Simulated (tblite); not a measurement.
Record of a relaxation.

C7H8BFO.
Bonds: F1–B2, B2–C3, C3–O4 (aromatic), O4–C5 (aromatic), C5–C6 (aromatic), C6–C7 (aromatic), C7–C8, C8–C9, C9–C10, C3–C7 (aromatic), C8–C10. Hydrogens: H11 on B2; H12 on C5; H13 on C6; H14 on C8; H15, H16 on C9; H17, H18 on C10.

Computed with GFN2-xTB (tblite), gas phase: L-BFGS steps from a force-field or distance-geometry start until the largest atomic force falls under 0.01 eV/Å. 4 of its 177 geometries are shown.

Step 0: E = -791.4330 eV, largest atomic force 3.189 eV/Å
```
atom  x, y, z in Å  |  force x, y, z in eV/Å
F1     -0.945    2.470   -1.304    0.135  -2.969  -1.157
B2     -1.107    1.098   -1.754   -1.482   2.164   1.590
C3     -1.256    0.003   -0.642    1.141   2.003  -1.309
O4     -2.287   -0.810   -0.587   -2.248  -1.084  -1.318
C5     -2.192   -1.639    0.445    1.472   0.178   1.047
C6     -1.007   -1.318    1.086   -0.426  -1.521   1.438
C7     -0.413   -0.261    0.387    1.243  -0.286   1.733
C8      0.875    0.342    0.801   -0.271  -0.176   0.413
C9      2.191   -0.232    0.317   -0.090   0.728  -0.008
C10     1.679    1.120   -0.177    1.108   0.034   0.302
H11    -1.713    0.937   -2.748    0.526   0.296  -0.191
H12    -2.913   -2.413    0.705    0.184   0.668  -0.494
H13    -0.618   -1.812    1.996   -0.312   0.469  -0.858
H14     0.915    0.649    1.879   -0.231  -0.181  -1.108
H15     2.224   -0.996   -0.457   -0.049  -0.041   0.540
H16     2.974   -0.251    1.086   -0.247  -0.107  -0.694
H17     1.373    1.101   -1.230    0.053   0.353   0.598
H18     2.210    2.018    0.187   -0.507  -0.526  -0.527
```

Step 59: E = -792.3475 eV, largest atomic force 0.047 eV/Å
```
atom  x, y, z in Å  |  force x, y, z in eV/Å
F1     -0.544    2.176   -1.751   -0.003  -0.016   0.008
B2     -1.398    1.169   -1.701    0.002  -0.010   0.003
C3     -1.276    0.065   -0.646   -0.001   0.008  -0.001
O4     -2.294   -0.853   -0.620   -0.019   0.025  -0.013
C5     -2.083   -1.682    0.397   -0.009   0.019  -0.006
C6     -0.940   -1.356    1.063    0.013  -0.010  -0.005
C7     -0.402   -0.231    0.395    0.007   0.012   0.005
C8      0.858    0.413    0.809    0.010   0.020  -0.004
C9      2.165   -0.231    0.420    0.001  -0.001  -0.005
C10     1.788    1.104   -0.139    0.022  -0.008  -0.013
H11    -2.269    1.171   -2.486    0.001   0.013  -0.002
H12    -2.806   -2.457    0.564   -0.005  -0.021  -0.018
H13    -0.524   -1.851    1.914    0.021  -0.017   0.039
H14     0.812    0.811    1.817   -0.010  -0.017   0.013
H15     2.119   -1.081   -0.245    0.013  -0.007   0.011
H16     2.954   -0.297    1.154   -0.024   0.021   0.003
H17     1.526    1.159   -1.182   -0.022  -0.006   0.001
H18     2.306    1.978    0.225    0.002  -0.004  -0.015
```

Step 117: E = -792.3848 eV, largest atomic force 0.074 eV/Å
```
atom  x, y, z in Å  |  force x, y, z in eV/Å
F1     -0.678    2.405   -1.291   -0.015  -0.015   0.005
B2     -1.600    1.460   -1.384    0.003  -0.022  -0.004
C3     -1.416    0.175   -0.573   -0.019   0.021   0.031
O4     -2.348   -0.823   -0.610   -0.017  -0.001   0.011
C5     -1.949   -1.793    0.208   -0.027   0.027   0.014
C6     -0.761   -1.479    0.804   -0.025   0.008  -0.024
C7     -0.406   -0.208    0.305    0.004   0.025   0.010
C8      0.804    0.562    0.637    0.037   0.014   0.020
C9      2.105   -0.159    0.826   -0.007   0.011  -0.021
C10     1.890    0.684   -0.395    0.040  -0.014   0.031
H11    -2.515    1.677   -2.085    0.000  -0.033   0.009
H12    -2.588   -2.650    0.304    0.020  -0.017  -0.016
H13    -0.208   -2.061    1.514   -0.048  -0.025  -0.030
H14     0.617    1.436    1.253    0.012  -0.050  -0.053
H15     2.111   -1.233    0.700    0.013   0.067   0.018
H16     2.783    0.197    1.589   -0.008  -0.021  -0.041
H17     1.741    0.189   -1.344    0.018   0.009   0.062
H18     2.409    1.626   -0.471    0.018   0.013  -0.020
```

Step 176: E = -792.4921 eV, largest atomic force 0.010 eV/Å
```
atom  x, y, z in Å  |  force x, y, z in eV/Å
F1     -1.202    2.717   -0.910   -0.001   0.000  -0.001
B2     -2.040    1.690   -0.923    0.000   0.004  -0.005
C3     -1.551    0.311   -0.489    0.001   0.004   0.003
O4     -2.433   -0.737   -0.503    0.001   0.001  -0.001
C5     -1.787   -1.822   -0.092   -0.001   0.001  -0.002
C6     -0.485   -1.544    0.201    0.001   0.002  -0.003
C7     -0.316   -0.162   -0.051    0.001   0.004   0.002
C8      0.910    0.618    0.115    0.000   0.001   0.004
C9      1.863    0.280    1.236    0.001  -0.004  -0.001
C10     2.246   -0.022   -0.173   -0.001   0.004   0.000
H11    -3.137    1.903   -1.277    0.004  -0.002   0.006
H12    -2.342   -2.740   -0.044   -0.003  -0.005  -0.001
H13     0.253   -2.238    0.550    0.001  -0.008   0.006
H14     0.804    1.664   -0.137   -0.004  -0.002  -0.003
H15     1.603   -0.542    1.886    0.001   0.002  -0.003
H16     2.353    1.097    1.741   -0.003   0.001  -0.001
H17     2.250   -1.052   -0.496    0.004   0.003   0.000
H18     3.001    0.586   -0.646   -0.002  -0.006   0.002
```

**Question.** Summarise the path.

**Answer.** The energy falls by 1.0591 eV from step 0 to step 176; nine tenths of that is first reached at step 119. It rises by more than 0.2 meV at steps 92, 95, 98 and 130. The largest force goes from 3.189 to 0.010 eV/Å. Among the bonds F1–B2 changes most, from 1.453 to 1.326 Å; the atoms move by 1.478 Å rms after alignment.

The cost below is that of the whole relaxation. The run took 2.1 s on one thread, Arm Neoverse N1 (aarch64), on a shared host.
